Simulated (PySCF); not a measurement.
In(H)(F)2(OMe2) (C2H7F2InO), SMILES COC.[InH]([F])[F] (of its parts, which are bonded in the computed structure), neutral, multiplicity 1.

Coordinates come from a PBE-D3(BJ)/def2-SVP optimisation. The def2 effective core potentials stand for the cores of In; spin–orbit coupling is left out.

Two levels are set side by side: TDA-PBE/def2-SVPD (PySCF) and TDA-LC-ωPBE/def2-SVPD (PySCF). Vertical, same geometry. The lowest singlet is HOMO→LUMO 98 % with PBE and HOMO−1→LUMO 65 % with the other functional; states are paired by order. Differences are taken from unrounded values.

| quantity | TDA-PBE |
|---|---|
| lowest singlet excitation (eV) | 5.52 |
| lowest triplet excitation (TDA) (eV) | 5.28 |

Problem. These are the TDA-PBE values. What does TDA-LC-ωPBE give? (Estimate from the structure and the level; the computed values follow.)

Solution. 
```json
[
 {"quantity": "lowest singlet excitation (eV)", "TDA-LC-ωPBE": "7.82", "TDA-PBE minus TDA-LC-ωPBE": "-2.30"},
 {"quantity": "lowest triplet excitation (TDA) (eV)", "TDA-LC-ωPBE": "6.35", "TDA-PBE minus TDA-LC-ωPBE": "-1.07"}
]
```

Functionals without exact exchange tend to place singlet excitations lower, as here. Differences between two approximate levels are no errors against the true value.

Rough cost on one machine, each run with all the roots and properties that it gave: TDA-LC-ωPBE against TDA-PBE about 4 times.
